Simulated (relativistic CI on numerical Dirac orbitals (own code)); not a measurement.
**Inner-shell lines of Db LXXXIX**

Method of calculation: Dirac-Coulomb-Breit CI, separate exchange-only KLI orbitals for each configuration, QED by a radiative potential, valence Slater integrals scaled by 0.85 (own radial code, finite nucleus).

CI space (outside the closed core 1s2 2p6): 2s2 3s2 3p5, 2s 3s2 3p6, 2s 3s2 3p5 4p, 2s2 3s 3p6, 2s 3s 3p6 4p. Levels of other configurations are missing.

The table holds the strongest lines. The upper levels have an inner-shell vacancy. Auger decay, open to those above the ionisation limit, is not computed, and radiative decays to configurations outside the model are missing too. Absolute energies can be off by a few tenths of a per cent, and at this charge the scaling can make term splittings too narrow, so close lines can change order. LS names give the leading component, which can be well under half, for lower levels too. Brackets number the levels in order of energy.

| E (eV) | Upper | Lower | A (s⁻¹) | gA (s⁻¹) |
| --- | --- | --- | --- | --- |
| 24798.7 | 2s 3s2 3p6 2S_1/2 [4] | 2s2 3s2 3p5 2P°_1/2 [2] | 3.46e+15 | 6.91e+15 |
| 26849.3 | 2s 3s2 3p6 2S_1/2 [4] | 2s2 3s2 3p5 2P°_3/2 [1] | 2.27e+15 | 4.54e+15 |
| 32178.7 | 2s 3s 3p6 4p 4P°_3/2 [19] | 2s2 3s 3p6 2S_1/2 [3] | 7.89e+14 | 3.16e+15 |
| 32185.3 | 2s 3s2 3p5 4p 4P_3/2 [5] | 2s2 3s2 3p5 2P°_3/2 [1] | 3.97e+14 | 1.59e+15 |
| 32185.7 | 2s 3s2 3p5 4p 2D_5/2 [6] | 2s2 3s2 3p5 2P°_3/2 [1] | 8.24e+14 | 4.94e+15 |
| 32194.5 | 2s 3s2 3p5 4p 2P_1/2 [7] | 2s2 3s2 3p5 2P°_3/2 [1] | 8.42e+14 | 1.68e+15 |
| 32196.7 | 2s 3s2 3p5 4p 2D_3/2 [8] | 2s2 3s2 3p5 2P°_3/2 [1] | 4.26e+14 | 1.70e+15 |
| 32219.2 | 2s 3s2 3p5 4p 2D_3/2 [16] | 2s2 3s2 3p5 2P°_1/2 [2] | 8.27e+14 | 3.31e+15 |
| 32237.4 | 2s 3s 3p6 4p 2P°_1/2 [21] | 2s2 3s 3p6 2S_1/2 [3] | 6.37e+14 | 1.27e+15 |
| 32249.1 | 2s 3s2 3p5 4p 4P_1/2 [18] | 2s2 3s2 3p5 2P°_1/2 [2] | 6.94e+14 | 1.39e+15 |
| 32995.0 | 2s 3s 3p6 4p 2P°_3/2 [27] | 2s2 3s 3p6 2S_1/2 [3] | 4.58e+14 | 1.83e+15 |
| 32996.3 | 2s 3s2 3p5 4p 2P_3/2 [10] | 2s2 3s2 3p5 2P°_3/2 [1] | 3.18e+14 | 1.27e+15 |
| 32998.4 | 2s 3s 3p6 4p 2P°_1/2 [28] | 2s2 3s 3p6 2S_1/2 [3] | 6.98e+14 | 1.40e+15 |
| 33001.6 | 2s 3s2 3p5 4p 2P_1/2 [11] | 2s2 3s2 3p5 2P°_3/2 [1] | 5.09e+14 | 1.02e+15 |
| 33001.8 | 2s 3s2 3p5 4p 2D_5/2 [12] | 2s2 3s2 3p5 2P°_3/2 [1] | 4.96e+14 | 2.98e+15 |
| 33006.7 | 2s 3s2 3p5 4p 2D_5/2 [13] | 2s2 3s2 3p5 2P°_3/2 [1] | 2.18e+14 | 1.31e+15 |
| 33012.5 | 2s 3s2 3p5 4p 2P_3/2 [14] | 2s2 3s2 3p5 2P°_3/2 [1] | 4.06e+14 | 1.62e+15 |
| 33036.1 | 2s 3s2 3p5 4p 2P_1/2 [24] | 2s2 3s2 3p5 2P°_1/2 [2] | 7.22e+14 | 1.44e+15 |
| 33040.4 | 2s 3s2 3p5 4p 2D_3/2 [25] | 2s2 3s2 3p5 2P°_1/2 [2] | 5.56e+14 | 2.22e+15 |
| 33051.3 | 2s 3s 3p6 4p 2P°_3/2 [29] | 2s2 3s 3p6 2S_1/2 [3] | 2.57e+14 | 1.03e+15 |

Cost: the run behind this took 0.32 s on one thread (processor not recorded).
